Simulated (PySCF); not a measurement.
Si3GeH10NF

Si3GeH10NF is a small molecule, neutral, singlet. The structure, one conformer, was relaxed in the gas phase by PBE0-D3(BJ)/def2-SVP. No frequency run checks that it is a minimum.

SMILES: F[Si]([SiH3])([GeH3])N[SiH3]

```csv
atom,x (Å),y (Å),z (Å)
Si1,0.288,-0.245,-0.711
Si2,2.540,0.402,-0.772
N3,-0.650,1.151,-0.302
Si4,-2.181,1.281,0.531
Ge5,-0.151,-2.046,0.788
F6,-0.088,-0.793,-2.213
H7,2.683,1.684,-1.535
H8,3.399,-0.643,-1.406
H9,3.013,0.633,0.630
H10,-0.313,2.020,-0.714
H11,-3.295,1.684,-0.381
H12,-2.480,-0.060,1.111
H13,-2.101,2.291,1.630
H14,0.926,-3.129,0.577
H15,-0.069,-1.562,2.248
H16,-1.531,-2.679,0.542
```

Shieldings: GIAO PBE0/pcSseg-1. Shifts are against computed references at the same level: H TMS (σ 31.27 ppm), Si TMS (σ 352.0 ppm). Core levels by delta-SCF with SCAN, pcX-2 on the ionised atom and pcseg-1 elsewhere, spin-free X2C (2p3/2 is the spin-free 2p value less a third of a first-order spin-orbit splitting); from the vacuum level, for chosen atoms.

Task: Give the shieldings and core levels atom by atom.

Result: 
| atoms | bonded to | σ (ppm) | δ (ppm) | core level (eV) |
| --- | --- | --- | --- | --- |
| Si1 | 1 F + 1 Ge + 1 N + 1 Si | 323.7 | 28.3 | 2p3/2 107.39 |
| Si2 | 1 Si + 3 H | 458.0 | -106.0 | 2p3/2 106.54 |
| N3 | 2 Si + 1 H | 217.5 | - | 1s 404.45 |
| Si4 | 1 N + 3 H | 401.8 | -49.8 | 2p3/2 107.24 |
| Ge5 | 1 Si + 3 H | 1680.3 | - | - |
| F6 | 1 Si | 310.5 | - | 1s 691.54 |
| H7 H8 H9 | 1 Si | 27.82 | 3.44 | - |
| H10 | 1 N | 30.11 | 1.15 | - |
| H11 H12 H13 | 1 Si | 26.54 | 4.73 | - |
| H14 H15 H16 | 1 Ge | 27.67 | 3.60 | - |

Values are those of this one static structure, with the three H of a rotating XH3 group averaged; atoms that internal rotation interchanges would show their mean in an NMR spectrum.

Task: Which of Si1, Si2, Si4 holds its core electrons tightest, and by how much against the loosest?

Result: Si1 (bonded to 1 F + 1 Ge + 1 N + 1 Si), by 0.85 eV over Si2 (bonded to 1 Si + 3 H).

Task: By CAM-B3LYP/def2-SVPD (TDDFT singlets, Tamm-Dancoff triplets, ionisation by delta-SCF), where does absorption start, and what does vertical ionisation take?

Result: The lowest singlet lies at 6.20 eV (f 0.110), the strongest of the first 6 at 7.51 eV (f 0.345), the lowest triplet at 5.42 eV; vertical ionisation takes 9.54 eV.

Shieldings and excitations lack spin-orbit coupling, which matters at and next to atoms heavier than Zn.

Cost: 3 timed runs behind this (inputs of 16 atoms) took 38 s to 5 min of wall time each, on one thread of Arm Neoverse V1. Of these: PBE0/pcSseg-1 NMR shielding, 38 s; TDDFT CAM-B3LYP/def2-SVPD, 5 min. Each time covers all that its run computed. The hosts were shared with other jobs.
